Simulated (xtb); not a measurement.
Input for xtb:
```
$ xtb mol.xyz --gfn 0 --chrg -1 --uhf 1 --json

# file mol.xyz
4

S     -0.90190000     0.44390000     0.48700000
S      0.90020000     0.45720000    -0.47780000
H     -1.53060000    -0.45050000    -0.29230000
H      1.53240000    -0.45060000     0.28310000
```

Q: What does this run give for the partial charges in atom order, total energy?

A: 
```json
{
  "partial_charges_in_atom_order": "S1 -0.40, S2 -0.40, H3 -0.10, H4 -0.10",
  "total_energy": "-8.9896 Eh"
}
```
